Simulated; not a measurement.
Results of a calculation; reference values are marked as such.
Q: The mean radii <r> (bohr) of the occupied orbitals of an atom or ion are listed with their occupations. Code: a radial shooting solver on a logarithmic mesh with Libxc functionals. Model: scalar-relativistic Kohn-Sham, SCAN, spin-unpolarised, spherical densities, finite nucleus; meta-GGA in the generalised Kohn-Sham scheme; Fermi nuclear charge, rms radius of each element as measured or else 0.836 A^(1/3) + 0.57 fm.

| orbital | occ. | <r> |
|---|---|---|
| 1s | 2 | 0.01280 |
| 2s | 2 | 0.05369 |
| 2p | 6 | 0.05064 |
| 3s | 2 | 0.1386 |
| 3p | 6 | 0.1438 |
| 3d | 10 | 0.1312 |
| 4s | 2 | 0.2987 |
| 4p | 6 | 0.3234 |
| 4d | 10 | 0.3349 |
| 4f | 14 | 0.3275 |
| 5s | 2 | 0.6138 |
| 5p | 6 | 0.6911 |
| 5d | 10 | 0.8012 |
| 6s | 2 | 1.328 |
| 6p | 6 | 1.610 |
| 5f | 6 | 1.151 |
| 6f | 2 | 5.063 |

Name the element and its charge.

A: Z = 96, curium, charge +2: Cm2+ in [Rn] 5f6 6f2. The 1s radius gives Z: for a bare nucleus <r> = (2 gamma + 1)/(2Z) with gamma = sqrt(1 - (Z/c)^2), 0.01264 bohr for Z = 96, and screening makes it slightly larger (0.01280 here). The occupations add up to 94, and the charge is Z minus that.

The run behind this took 0.17 s of wall time on one thread (processor not recorded).
